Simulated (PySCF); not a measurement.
Input for PySCF:
```python
from pyscf import gto, scf, dft

mol = gto.Mole()
mol.atom = '''
    F    -0.105085    2.298875    0.458420
    C     0.066113    1.023639    0.184984
    C     1.141268    0.208469   -0.153520
    F     2.419476    0.441951   -0.325461
    C     0.367972   -0.944347   -0.243376
    F     0.586646   -2.210911   -0.523199
    C    -0.892854   -0.163092    0.120104
    F    -1.501143   -0.506483    1.269069
    F    -1.854893   -0.106544   -0.817625
'''
mol.basis = 'sto-3g'
mol.charge = 0
mol.spin = 1
mol.verbose = 4
mol.build()

mf = dft.UKS(mol)
mf.xc = 'pw6b95'
mf.kernel()
```

Problem. Give the total energy at the level PySCF with PW6B95/STO-3G.

Solution. -643.1346 Eh

Problem. What is the computed dipole moment (PW6B95/STO-3G)?

Solution. 0.68 D

Problem. What is the computed HOMO energy (PW6B95/STO-3G)?

Solution. -2.57 eV

These values belong to the state on which the SCF converged, which isn't shown to be the lowest.
